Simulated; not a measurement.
The numbers below are computed, except where a source is named.
Rg32+, configuration [Xe] 4f14 5d(3/2: 3, 5/2: 6) 5f(5/2: 2, 7/2: 0) (not the ground configuration).

Level of theory: Dirac Kohn-Sham, PBE, spin-unpolarised, spherical densities, finite nucleus; Fermi nuclear charge, rms radius 6.05 fm (estimated from 0.836 A^(1/3) + 0.57 fm) (a radial shooting solver on a logarithmic mesh with Libxc functionals).

Energy parts (hartree):
| part | energy |
|---|---|
| total | -45755.6080 |
| kinetic | 64799.2948 |
| electron-nucleus | -123409.8151 |
| Hartree | 13504.5855 |
| exchange-correlation | -649.6733 |

Orbitals (lengths in bohr, moments of r in powers of bohr; r(90%) holds 90 % of the orbital's charge):
[
 {"orbital": "1s1/2", "occ.": "2", "eigenvalue (hartree)": "-6896.595", "<1/r>": "181.6", "<r>": "0.009997", "<r^2>": "0.0001456", "r(90%)": "0.0190", "small-component weight": "2.01e-01"},
 {"orbital": "2s1/2", "occ.": "2", "eigenvalue (hartree)": "-1422.461", "<1/r>": "48.51", "<r>": "0.04099", "<r^2>": "0.002070", "r(90%)": "0.0662", "small-component weight": "4.95e-02"},
 {"orbital": "2p1/2", "occ.": "2", "eigenvalue (hartree)": "-1387.164", "<1/r>": "49.16", "<r>": "0.03187", "<r^2>": "0.001336", "r(90%)": "0.0559", "small-component weight": "5.02e-02"},
 {"orbital": "2p3/2", "occ.": "4", "eigenvalue (hartree)": "-1008.676", "<1/r>": "28.44", "<r>": "0.04508", "<r^2>": "0.002484", "r(90%)": "0.0735", "small-component weight": "3.81e-02"},
 {"orbital": "3s1/2", "occ.": "2", "eigenvalue (hartree)": "-405.2757", "<1/r>": "17.04", "<r>": "0.1085", "<r^2>": "0.01365", "r(90%)": "0.162", "small-component weight": "1.74e-02"},
 {"orbital": "3p1/2", "occ.": "2", "eigenvalue (hartree)": "-387.8282", "<1/r>": "17.10", "<r>": "0.1003", "<r^2>": "0.01192", "r(90%)": "0.154", "small-component weight": "1.75e-02"},
 {"orbital": "3p3/2", "occ.": "4", "eigenvalue (hartree)": "-296.4325", "<1/r>": "11.59", "<r>": "0.1238", "<r^2>": "0.01787", "r(90%)": "0.186", "small-component weight": "1.39e-02"},
 {"orbital": "3d3/2", "occ.": "4", "eigenvalue (hartree)": "-268.8605", "<1/r>": "11.48", "<r>": "0.1055", "<r^2>": "0.01308", "r(90%)": "0.164", "small-component weight": "1.38e-02"},
 {"orbital": "3d5/2", "occ.": "6", "eigenvalue (hartree)": "-253.0508", "<1/r>": "10.65", "<r>": "0.1119", "<r^2>": "0.01459", "r(90%)": "0.173", "small-component weight": "1.31e-02"},
 {"orbital": "4s1/2", "occ.": "2", "eigenvalue (hartree)": "-138.9207", "<1/r>": "7.281", "<r>": "0.2322", "<r^2>": "0.06109", "r(90%)": "0.333", "small-component weight": "6.82e-03"},
 {"orbital": "4p1/2", "occ.": "2", "eigenvalue (hartree)": "-130.3784", "<1/r>": "7.214", "<r>": "0.2275", "<r^2>": "0.05919", "r(90%)": "0.331", "small-component weight": "6.75e-03"},
 {"orbital": "4p3/2", "occ.": "4", "eigenvalue (hartree)": "-104.1859", "<1/r>": "5.340", "<r>": "0.2699", "<r^2>": "0.08279", "r(90%)": "0.389", "small-component weight": "5.38e-03"},
 {"orbital": "4d3/2", "occ.": "4", "eigenvalue (hartree)": "-90.83573", "<1/r>": "5.176", "<r>": "0.2609", "<r^2>": "0.07840", "r(90%)": "0.385", "small-component weight": "5.15e-03"},
 {"orbital": "4d5/2", "occ.": "6", "eigenvalue (hartree)": "-86.53213", "<1/r>": "4.879", "<r>": "0.2721", "<r^2>": "0.08504", "r(90%)": "0.400", "small-component weight": "4.87e-03"},
 {"orbital": "4f5/2", "occ.": "6", "eigenvalue (hartree)": "-69.10361", "<1/r>": "4.673", "<r>": "0.2505", "<r^2>": "0.07227", "r(90%)": "0.381", "small-component weight": "4.52e-03"},
 {"orbital": "4f7/2", "occ.": "8", "eigenvalue (hartree)": "-67.82729", "<1/r>": "4.562", "<r>": "0.2557", "<r^2>": "0.07513", "r(90%)": "0.387", "small-component weight": "4.41e-03"},
 {"orbital": "5s1/2", "occ.": "2", "eigenvalue (hartree)": "-58.97517", "<1/r>": "3.460", "<r>": "0.4496", "<r^2>": "0.2259", "r(90%)": "0.630", "small-component weight": "2.72e-03"},
 {"orbital": "5p1/2", "occ.": "2", "eigenvalue (hartree)": "-55.08961", "<1/r>": "3.375", "<r>": "0.4547", "<r^2>": "0.2320", "r(90%)": "0.641", "small-component weight": "2.63e-03"},
 {"orbital": "5p3/2", "occ.": "4", "eigenvalue (hartree)": "-46.93672", "<1/r>": "2.684", "<r>": "0.5246", "<r^2>": "0.3079", "r(90%)": "0.736", "small-component weight": "2.15e-03"},
 {"orbital": "5d3/2", "occ.": "3", "eigenvalue (hartree)": "-41.07016", "<1/r>": "2.532", "<r>": "0.5407", "<r^2>": "0.3294", "r(90%)": "0.768", "small-component weight": "1.97e-03"},
 {"orbital": "5d5/2", "occ.": "6", "eigenvalue (hartree)": "-39.77387", "<1/r>": "2.423", "<r>": "0.5585", "<r^2>": "0.3510", "r(90%)": "0.791", "small-component weight": "1.88e-03"},
 {"orbital": "5f5/2", "occ.": "2", "eigenvalue (hartree)": "-32.57253", "<1/r>": "2.205", "<r>": "0.5848", "<r^2>": "0.3883", "r(90%)": "0.846", "small-component weight": "1.60e-03"},
 {"orbital": "5f7/2", "occ.": "0", "eigenvalue (hartree)": "-32.22568", "<1/r>": "2.169", "<r>": "0.5925", "<r^2>": "0.3983", "r(90%)": "0.856", "small-component weight": "1.57e-03"}
]

The highest occupied level is 5f5/2 at -886.34 eV. The electron density at the nucleus is 3.197e+07 e/bohr^3. Summed over all electrons, <r^2> = 8.728 bohr^2, which gives a Langevin (diamagnetic) susceptibility term of -6.91 x 10^-6 cm^3/mol. The density falls to 0.001 e/bohr^3 at r = 1.40 bohr.

Timing: the calculation behind this needed 0.17 s of wall time on one thread (processor not recorded).
